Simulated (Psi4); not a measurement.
The Psi4 input:
```
memory 2 GB

molecule mol {
1 2
  C     1.248381    0.566331    0.054906
  C     0.951091   -0.880577    0.449678
  O    -0.158291   -1.417232   -0.192638
  C    -1.105630   -0.503052   -0.637749
  C    -1.093843    0.817298    0.133165
  O     0.158291    1.417232    0.192638
  H     2.077646    0.996447    0.627594
  H     1.557194    0.557127   -1.010086
  H     1.797798   -1.550144    0.261476
  H     0.764933   -0.888897    1.542808
  H    -0.893584   -0.262962   -1.699375
  H    -2.082467   -0.998583   -0.607913
  H    -1.792978    1.552281   -0.281158
  H    -1.428542    0.594732    1.166653
}

set basis def2-tzvp
set reference uhf
set freeze_core true

energy('mp2')
print_variables()
```

Q: What is the computed SCF-reference <S^2> (MP2/def2-TZVP (Psi4))?

A: 0.776

Q: Predict the number of basis functions from MP2/def2-TZVP.

A: 234

The <S^2> belongs to the state on which the SCF converged, which isn't shown to be the lowest.

Q: Roughly what does it cost on one core?

A: roughly 12 core-seconds.
